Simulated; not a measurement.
Two members of one family (Onium cations), computed with an electronic-structure code in the gas phase. The structures are stationary points that may keep the symmetry of their start.

First: tris(4-fluorophenyl)sulfonium (singlet, charge 1, PBE-D4/def2-SVP geometry).

Cartesian coordinates in Å:
```
F 4.815 -0.177 2.736
C 3.675 0.125 2.123
C 3.319 -0.580 0.961
C 2.121 -0.265 0.313
C 1.307 0.750 0.845
S -0.244 1.230 0.084
C -1.485 0.197 0.866
C -2.811 0.664 0.785
C -3.833 -0.093 1.366
C -3.504 -1.286 2.032
F -4.473 -2.001 2.592
C -2.178 -1.741 2.128
C -1.155 -0.992 1.537
C -0.138 0.633 -1.603
C -0.603 -0.639 -1.979
C -0.486 -1.033 -3.317
C 0.091 -0.148 -4.244
F 0.199 -0.525 -5.513
C 0.547 1.128 -3.869
C 0.423 1.527 -2.536
C 1.672 1.467 2.002
C 2.867 1.144 2.652
H 3.991 -1.361 0.577
H 1.834 -0.797 -0.606
H -3.051 1.606 0.270
H -4.882 0.233 1.325
H -1.967 -2.675 2.669
H -0.110 -1.328 1.617
H -1.063 -1.315 -1.244
H -0.841 -2.017 -3.658
H 0.980 1.792 -4.631
H 0.765 2.527 -2.229
H 1.032 2.273 2.393
H 3.190 1.678 3.556
```

```csv
level,HOMO (eV),LUMO (eV),gap (eV)
PBE-D4/def2-SVP,-9.67,-5.78,3.89
PBE-D4/def2-TZVP,-9.70,-5.89,3.81
B3LYP-D4/6-31G,-10.48,-4.86,5.63
PBE0-D4/def2-SVP,-10.79,-5.04,5.75
PBE0-D4/def2-TZVP,-10.73,-5.09,5.64
```

Second: (4-phenylthiophenyl)diphenylsulfonium (singlet, charge 1, PBE-D4/def2-SVP geometry).

```xyz
45

C     4.0406   -4.5962   -1.3959
C     2.8015   -4.6457   -2.0571
C     2.3156   -3.5128   -2.7280
C     3.0759   -2.3267   -2.7237
S     2.4910   -0.8980   -3.6300
C     1.4969   -0.0538   -2.4475
C     1.3179   -0.4824   -1.1099
C     0.5109    0.2479   -0.2345
C    -0.1224    1.4165   -0.6956
S    -1.1852    2.4045    0.3364
C    -0.6331    2.0663    2.0185
C     0.4228    2.8702    2.4851
C     0.9074    2.6496    3.7814
C     0.3314    1.6555    4.5908
C    -0.7316    0.8739    4.1082
C    -1.2279    1.0724    2.8101
C    -2.8158    1.6422    0.2440
C    -2.9986    0.3463   -0.2630
C    -4.3029   -0.1700   -0.3126
C    -5.3894    0.6015    0.1332
C    -5.1843    1.9003    0.6285
C    -3.8900    2.4380    0.6802
C     0.0580    1.8730   -2.0177
C     0.8589    1.1342   -2.8869
C     4.3217   -2.2742   -2.0689
C     4.7986   -3.4140   -1.4031
H     4.4220   -5.4895   -0.8773
H     2.2131   -5.5762   -2.0606
H     1.3530   -3.5431   -3.2615
H     1.8208   -1.3928   -0.7556
H     0.3876   -0.0878    0.8062
H     0.8614    3.6535    1.8481
H     1.7325    3.2692    4.1643
H     0.7099    1.4934    5.6107
H    -1.1854    0.1007    4.7474
H    -2.0664    0.4701    2.4303
H    -2.1430   -0.2442   -0.6225
H    -4.4690   -1.1826   -0.7096
H    -6.4075    0.1886    0.0870
H    -6.0379    2.5067    0.9670
H    -3.7214    3.4593    1.0561
H    -0.4269    2.7968   -2.3665
H     1.0024    1.4836   -3.9214
H     4.9124   -1.3449   -2.0902
H     5.7745   -3.3793   -0.8937
```

Task: What does the change do? Estimate second minus first.

Result: 
```csv
level,Δ HOMO (eV),Δ LUMO (eV),Δ gap (eV)
PBE-D4/def2-SVP,1.45,0.35,-1.09
PBE-D4/def2-TZVP,1.44,0.37,-1.06
B3LYP-D4/6-31G,1.61,0.47,-1.14
PBE0-D4/def2-SVP,1.56,0.38,-1.18
PBE0-D4/def2-TZVP,1.51,0.37,-1.14
```

Wall time of the runs with 34 to 45 atoms in the input: B3LYP-D4/6-31G single point (2 runs), 3.6 to 7.5 s each on 2 to 8 threads, plus one NVIDIA H100 GPU for one of the runs; PBE-D4/def2-SVP single point (3 runs), 3.2 to 25 s each on 2 to 8 threads, plus one NVIDIA H100 GPU for one of the runs; PBE-D4/def2-TZVP single point (3 runs), 4.8 to 17 s each on 2 to 8 threads, plus one NVIDIA H100 GPU for 2 of the runs; PBE0-D4/def2-TZVP single point (4 runs), 7 to 43 s each on 2 to 8 threads, plus one NVIDIA H100 GPU for 3 of the runs; PBE0-D4/def2-SVP single point (4 runs), 3 to 83 s each on 2 to 8 threads, plus one NVIDIA H100 GPU for one of the runs; PBE-D4/def2-SVP relaxation (2 runs), 66 s to 2.1 min each on 2 to 8 threads, plus one NVIDIA H100 GPU for one of the runs. They ran on 2 to 8 threads of AMD EPYC 7R13 or Arm Neoverse V1, plus one NVIDIA H100 GPU for 9 of the runs. This isn't a like-for-like benchmark. The hosts and some GPUs were shared, and the program was a development build.
